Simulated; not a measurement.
Values are calculated unless marked as measured or tabulated.
Coulomb parameter of the 4f shell of the neodymium ion Nd3+ in the model configuration [Xe] 4f1.5 6s1.5, as a second difference U = [E(n + 0.25) + E(n - 0.25) - 2 E(n)] / (0.25)^2 with all orbitals relaxed. "Bare": the charge of the atom changes with n. "Screened": the 6s shell takes up the change at fixed total charge, which measures U(4f,4f) + U(6s,6s) - 2 U(4f,6s). Code: a radial shooting solver on a logarithmic mesh with Libxc functionals. Model: Dirac Kohn-Sham, PBE, spin-unpolarised, spherical densities, finite nucleus; open shells are shared between the two j in proportion to 2j + 1; Fermi nuclear charge, rms radius 4.9123 fm. Estimate both.

Answer. U(bare) = 19.907 eV, U(screened by 6s) = 8.842 eV.

Run times: 5 timed runs behind this took 0.19 to 0.2 s of wall time each (median 0.19 s), on one thread (processor not recorded).
